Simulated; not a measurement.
Reactions of C3H6Cl2 (`CCC(Cl)Cl`).

Isolated molecules relaxed with PBE0-D4/def2-TZVP; ΔE leaves out vibrations. CCSD(T)/CBS is the MP2 limit (def2-TZVPP, def2-QZVPP) plus CCSD(T) − MP2 in def2-TZVPP, frozen cores. This one scheme is used for every species. def2 core potentials past Kr. For Hf outer-core shells are correlated without core-valence functions, which leaves a few kJ/mol of doubt a bond. One conformer a species, not always the lowest.

Q: Order these by ΔE at CCSD(T)/CBS, lowest first. (Best estimate.)
A. `CCC(Cl)Cl` + `O[Si]S` → `CS[Si]O` + `CC(Cl)Cl`
B. `CCC(Cl)Cl` + `C[NH][Hf]([F])([F])[F]` → `CC[N](C)[Hf]([F])([F])[F]` + `ClCCl`
C. `CCC(Cl)Cl` + H₂ → `ClCCl` + ethane

A: C (-9.2 kcal/mol), A (+0.6 kcal/mol), B (+9.1 kcal/mol).

Largest T1 diagnostic: 0.015, for `C[NH][Hf]([F])([F])[F]`.

Wall times of runs on species here: PBE0-D4/def2-TZVP vibrational analysis (8 runs), 0.15 s to 3.3 min each. They ran on 2 to 4 threads of various AMD EPYC and Arm Neoverse processors (where recorded), plus one NVIDIA H100 GPU for one of the runs. Some shared hosts and GPUs; development build.
